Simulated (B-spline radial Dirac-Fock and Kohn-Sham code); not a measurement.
## Relativistic shifts of the levels of Fr⁷⁰⁺

System: Fr⁷⁰⁺ in the configuration [Ne] 3s2 3p5.

Both columns are ΔSCF binding energies of the configuration average from an atomic code on a B-spline grid: non-relativistic Hartree-Fock with a point nucleus, and Dirac-Fock with a finite nucleus and the Coulomb interaction alone, averaged over the two j levels with weights 2j+1.

```tsv
shell	Hartree-Fock (eV)	Dirac-Fock (eV)	shift (eV)	shift (%)
1s	95846.1	107796.5	+11950.33	+12.47
2s	21142.7	24558.4	+3415.71	+16.16
3s	8659.2	9709.1	+1049.94	+12.13
3p	8454.4	8921.2	+466.76	+5.52
```

Relativity binds 1s, 2s, 3s, 3p more strongly, among those listed most of all 2s in relative terms.

Values without a named source are computed, but for edge energies of neutral atoms, which are taken from tables.
